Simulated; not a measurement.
(1) Predict a relaxed structure of SiMe2(NHMe)2 (C4H14N2Si), charge 0, singlet, at PBE-D4/def2-SVP.

Answers

(1) 
```xyz
21

C     1.022    1.762   -0.991
C    -1.263    1.538    1.082
C     1.861   -1.397    0.755
C    -1.641   -1.610   -0.838
N     0.826   -0.457    1.138
N    -0.756   -0.509   -1.165
Si   -0.041    0.564    0.015
H     1.532    2.484   -0.321
H     0.416    2.349   -1.714
H     1.804    1.222   -1.564
H    -1.877    2.212    0.450
H    -0.747    2.168    1.837
H    -1.955    0.859    1.623
H     0.848   -0.180    2.122
H     1.830   -2.327    1.367
H     1.697   -1.703   -0.299
H     2.902   -0.993    0.823
H    -0.822   -0.185   -2.132
H    -1.478   -2.491   -1.500
H    -1.429   -1.947    0.198
H    -2.729   -1.359   -0.887
```
 This is one stationary point.

Run time: the PBE-D4/def2-SVP relaxation behind this (21 atoms in its input) took 15 s of wall time on 4 threads of Arm Neoverse V1. The host was shared, and the program was a development build.
